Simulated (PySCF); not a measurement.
## Spin states and ions at one geometry of [Ac(H2O)4]3+

PySCF 2.14.0, RKS PBE0, Ac Stuttgart RSC 1997 with ECP60, O def2-SVP, H def2-SVP; non-relativistic Hamiltonian with scalar-relativistic core potentials where named; density fitting; no spin-orbit coupling; singlets restricted, open shells unrestricted. The geometry is relaxed for charge +3, singlet, vacuum:

```xyz
13

Ac    0.0000    0.0000    0.0000
O     1.4646    1.4120    1.4700
H     1.3821    1.5767    2.4338
H     2.2634    1.9275    1.2257
O    -1.4648   -1.4700    1.4119
H    -2.2628   -1.2259    1.9280
H    -1.3825   -2.4337    1.5765
O     1.4646   -1.4120   -1.4700
H     2.2634   -1.9275   -1.2257
H     1.3821   -1.5767   -2.4338
O    -1.4648    1.4700   -1.4119
H    -1.3825    2.4337   -1.5765
H    -2.2628    1.2259   -1.9280
```

Energies count from the relaxed state; an electron taken off or put on is at rest in vacuum. Charges and spins are Mulliken's.

Problem. Order these states by energy, lowest first.
A. charge +2, doublet, vacuum
B. charge +4, doublet, vacuum
C. charge +3, triplet, vacuum
D. charge +3, singlet, vacuum

Solution. A (-11.93 eV), D (0.00 eV), C (8.28 eV), B (25.30 eV).

Problem. How do charge and spin on the first atom follow?

Solution. 
| state | spin squared | charge on Ac1 (e) | spin on Ac1 (e) | dipole about the centre of mass (D) |
| --- | --- | --- | --- | --- |
| charge +3, singlet, vacuum | 0.00 | 1.82 | 0.00 | 0.00 |
| charge +3, triplet, vacuum | 2.01 | 1.18 | 0.97 | 0.00 |
| charge +4, doublet, vacuum | 0.76 | 1.98 | -0.05 | 0.02 |
| charge +2, doublet, vacuum | 0.75 | 1.02 | 1.00 | 0.00 |

With an electron taken off (doublet) the charges change, summed by element, by Ac +0.16 e, O +0.51 e, H +0.33 e. The vertical ionisation energy is 25.30 eV, against −ε(HOMO) = 23.44 eV of the relaxed state. The level lies 1.9 eV too high, as is usual for semilocal functionals and global hybrids, which keep a self-interaction error.

With an electron put on (doublet) the charges change, summed by element, by Ac -0.80 e, O +0.10 e, H -0.30 e. The vertical electron affinity is 11.93 eV, against −ε(LUMO) = 13.84 eV of the relaxed state.

Open shells may have lower solutions than those found.

No frequency check is given that shows the relaxed geometry to be a minimum.

Time and hardware: 5 timed runs behind this (inputs of 13 atoms) took 18 s to 6.6 min of wall time each (median 57 s), on 4 threads of Intel Xeon Platinum 8259CL (Skylake/Cascade Lake). The hosts were shared with other jobs.
